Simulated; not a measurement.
All-electron atom: Er4+ in [Xe] 4f9 6p1 (not the ground configuration).

All-electron calculation, scalar-relativistic Kohn-Sham, LDA (Slater exchange, Perdew-Wang correlation), spin-polarised, spherical densities, point nucleus; open shells are filled with parallel spins first (spin-orbit coupling, left out, can overturn this in heavy ions). Program: a radial shooting solver on a logarithmic mesh with Libxc functionals.

Energy parts (eV):
| part | energy |
|---|---|
| total | -355753.08 |
| kinetic | 385681.92 |
| electron-nucleus | -869058.43 |
| Hartree | 134884.01 |
| exchange-correlation | -7260.58 |

Orbitals (lengths in bohr, moments of r in powers of bohr; r(max) is where P^2 peaks):
| orbital | occ. | eigenvalue (eV) | <1/r> | r(max) | <r^2> |
|---|---|---|---|---|---|
| 1s up | 1 | -57393.46 | 77.52 | 0.01287 | 0.0005685 |
| 1s down | 1 | -57393.44 | 77.52 | 0.01287 | 0.0005685 |
| 2s up | 1 | -9701.578 | 18.04 | 0.07329 | 0.008846 |
| 2s down | 1 | -9701.449 | 18.04 | 0.07329 | 0.008845 |
| 2p up | 3 | -8591.715 | 16.67 | 0.05958 | 0.007193 |
| 2p down | 3 | -8591.612 | 16.67 | 0.05958 | 0.007192 |
| 3s up | 1 | -2231.244 | 6.647 | 0.2074 | 0.05819 |
| 3s down | 1 | -2228.675 | 6.652 | 0.2074 | 0.05812 |
| 3p up | 3 | -1893.702 | 6.212 | 0.2041 | 0.05857 |
| 3p down | 3 | -1891.146 | 6.217 | 0.2040 | 0.05848 |
| 3d up | 5 | -1470.036 | 5.890 | 0.1664 | 0.04885 |
| 3d down | 5 | -1468.040 | 5.895 | 0.1663 | 0.04875 |
| 4s up | 1 | -498.1289 | 2.825 | 0.4733 | 0.2895 |
| 4s down | 1 | -493.0871 | 2.823 | 0.4733 | 0.2897 |
| 4p up | 3 | -386.4674 | 2.589 | 0.4944 | 0.3268 |
| 4p down | 3 | -381.5340 | 2.587 | 0.4944 | 0.3274 |
| 4d up | 5 | -236.8107 | 2.299 | 0.5094 | 0.3845 |
| 4d down | 5 | -232.0230 | 2.295 | 0.5095 | 0.3863 |
| 5s up | 1 | -109.6056 | 1.138 | 1.073 | 1.544 |
| 5s down | 1 | -107.4137 | 1.126 | 1.080 | 1.569 |
| 5p up | 3 | -80.3862 | 0.9835 | 1.199 | 2.010 |
| 5p down | 3 | -78.6727 | 0.9723 | 1.209 | 2.044 |
| 4f up | 7 | -71.7040 | 1.819 | 0.4940 | 0.5963 |
| 4f down | 2 | -67.2642 | 1.800 | 0.4958 | 0.6210 |
| 5d up | 0 | -44.6209 | 0.7292 | 1.513 | 3.541 |
| 5d down | 0 | -43.4288 | 0.7239 | 1.529 | 3.563 |
| 6s up | 0 | -37.9077 | 0.4937 | 2.457 | 7.582 |
| 6s down | 0 | -36.5191 | 0.4955 | 2.453 | 7.618 |
| 6p up | 1 | -30.2546 | 0.4278 | 2.852 | 10.07 |
| 6p down | 0 | -28.8467 | 0.4248 | 2.863 | 10.30 |

The highest occupied level is 6p up at -30.255 eV. The configuration is held as typed, so some empty levels lie below it. Summed over all electrons, <r^2> = 38.17 bohr^2, which gives a Langevin (diamagnetic) susceptibility term of -30.2 x 10^-6 cm^3/mol. The density falls to 0.001 e/bohr^3 at r = 4.04 bohr. Spin moment in Bohr magnetons: 6.

Time and hardware: the run behind this took 0.29 s (wall time) on one thread of Arm Neoverse V2. The host was shared, so the time is rough.
